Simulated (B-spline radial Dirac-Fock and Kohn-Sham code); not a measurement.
# Auger decay of the N2 hole in Mt

System: neutral meitnerium, configuration [Rn] 5f14 6d7 7s2 (predicted ground configuration).

Model: one-electron (LDA, Dirac) transition rates at Dirac-Fock energies. Program: a radial B-spline solver. Kinetic energies are configuration averages from the vacuum level; the two-hole energies are estimated from single-hole states.

```tsv
transition	kinetic energy (eV)	width (meV)	share (%)
N2-N3O2	6.85	325	1.7
N2-N4N6	47.73	750	4.0
N2-N4N7	73.34	6340	33.6
N2-N5N6	149.4	1960	10.4
N2-N5N7	182.3	419	2.2
N2-N4O1	269.3	712	3.8
N2-N4O2	375.7	622	3.3
N2-N5O2	480.0	513	2.7
N2-N4O3	551.7	524	2.8
N2-N4O4	–	240	1.3
N2-N4O5	733.7	289	1.5
N2-N4O6	919.4	257	1.4
N2-N4O7	924.4	479	2.5
N2-N6O2	965.3	452	2.4
N2-N7O2	994.7	672	3.6
N2-N7O4	–	379	2.0
```

A dash stands for an energy that rests on an unreliable hole state.

Coster-Kronig rates are the weakest part of this model and often come out 1.5 to 2.5 times too large. Super-Coster-Kronig decay this fast strains the one-particle picture, and such widths tend to come out too large. The listed channels hold 79 % of the non-radiative rate. Summed by principal shells, of 18.9 eV in all: NNN 51.7 %, NNO 38.8 %, NNP 4.6 %, NOO 3.9 %, NOP 0.8 %.

Values without a named source are computed, but for edge energies of neutral atoms, which are taken from tables.
